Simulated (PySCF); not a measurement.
Several orderings of computed values.

Each SMILES stands for a single optimised conformer of the isolated species, non-relativistic unless stated. Electronic properties by PySCF.

The conformers computed, where there is a choice (atom-mapped SMILES and torsion angles):
- `[CH3:1][S:2][c:3]1[cH:4][cH:5][n:6][c:7]([CH3:8])[p:9]1`: C1–S2–C3–C4 180°
- `[CH3:1][N:2]([CH3:3])[c:4]1[p:5][cH:6][p:7][c:8]([SiH3:9])[p:10]1`: C1–N2–C4–P5 2°
- `[O:1]=[C:2]([CH2:3][CH:4]([Cl:5])[Cl:6])[O:7][C@@H:8]1[CH2:9][C@H:10]1[Cl:11]`: O1–C2–C3–C4 -66°, C2–C3–C4–Cl5 -62°, O1–C2–O7–C8 3°, C2–O7–C8–C9 -174°
- `[CH3:1][C:2](=[O:3])[CH2:4][SiH2:5][c:6]1[cH:7][cH:8][cH:9][s:10]1`: C1–C2–C4–Si5 -97°, C2–C4–Si5–C6 177°, C4–Si5–C6–C7 3°
- `[CH3:1][CH2:2][c:3]1[p-:4][cH:5][p:6][c:7]1[O:8][CH3:9]`: C1–C2–C3–P4 -97°, P6–C7–O8–C9 -3°
- `[CH3:1][CH2:2][O:3][Si@@H:4]1[CH:5][CH2:6]1`: C1–C2–O3–Si4 156°, C2–O3–Si4–C5 150°
- `[CH3:1][O:2][c:3]1[cH:4][cH:5][cH:6][cH:7][n+:8]1[CH3:9]`: C1–O2–C3–C4 0°
- `[CH3:1][O:2][C:3]1=[CH:4][C@@H:5]2[C:6]([S:7][SiH3:8])=[CH:9][C@H:10]12`: C1–O2–C3–C4 178°, C5–C6–S7–Si8 5°

The conformers of `O=CO[C@@H]1COC[Si@H](Cl)O1`, `C=NC1=COCS(=O)(=O)C1`, `C=NC1=CCS(=O)(=O)CO1` and `C1=CC[SiH](c2ccco2)C1` aren't listed.

(1) Rank by HOMO energy, highest first (PBE0/pcSseg-1 at GFN2-xTB geometries).
A. `CSc1ccnc(C)p1`
B. `O=CO[C@@H]1COC[Si@H](Cl)O1`
C. `CN(C)C1=PC=PC([SiH3])=P1`
D. `CC(=O)C[SiH2]c1cccs1`
E. `O=C(CC(Cl)Cl)O[C@@H]1C[C@H]1Cl`

(2) Rank by dipole moment, highest first (PBE0/pcSseg-1 at GFN2-xTB geometries).
A. `CN(C)c1pcpc([SiH3])p1`
B. `O=C(CC(Cl)Cl)O[C@@H]1C[C@H]1Cl`
C. `CSC1=PC(C)=NC=C1`
D. `CC(=O)C[SiH2]c1cccs1`

(3) Rank by smallest rotational constant, highest first (GFN2-xTB).
A. `CCO[Si@@H]1[CH]C1` [radical]
B. `c1([SiH3])pc(pcp1)N(C)C`
C. `ClC(CC(O[C@@H]1C[C@H]1Cl)=O)Cl`
D. `COc1cccc[n+]1C`
E. `CSc1ccnc(C)p1`
F. `COC1=C[C@@H]2C(S[SiH3])=C[C@H]12`
G. `CCC1=C(OC)P=C[P-]1`

(4) Rank by HOMO–LUMO gap, highest first (PBE0/pcSseg-1 at GFN2-xTB geometries).
A. `C=NC1=CCS(=O)(=O)CO1`
B. `O=C(CC(Cl)Cl)O[C@@H]1C[C@H]1Cl`
C. `C1=COC([SiH]2CC=CC2)=C1`
D. `COC1=CC=CC=[N+]1C`
E. `CN(C)c1pcpc([SiH3])p1`
F. `C=NC1=COCS(=O)(=O)C1`

(5) By how much do the two ends of that ranking differ?

## Answers

(1) C (-6.01 eV), A (-6.63 eV), D (-7.13 eV), B (-7.44 eV), E (-8.00 eV).

(2) A (4.08 D), D (3.44 D), B (2.74 D), C (1.48 D).

(3) A (1.330 GHz), D (1.005 GHz), G (0.699 GHz), E (0.633 GHz), F (0.459 GHz), B (0.378 GHz), C (0.279 GHz).

(4) B (7.25 eV), C (6.41 eV), D (5.76 eV), A (5.59 eV), F (5.39 eV), E (3.66 eV).

(5) By 3.59 eV, between `O=C(CC(Cl)Cl)O[C@@H]1C[C@H]1Cl` and `CN(C)c1pcpc([SiH3])p1`.

Timing: 12 timed runs behind this (inputs of 15 to 20 atoms) took 42 s to 2.3 min of wall time each (median 87 s), on one thread of various AMD EPYC, Arm Neoverse and Intel Xeon processors (where recorded). Some hosts were shared, so the times are rough.
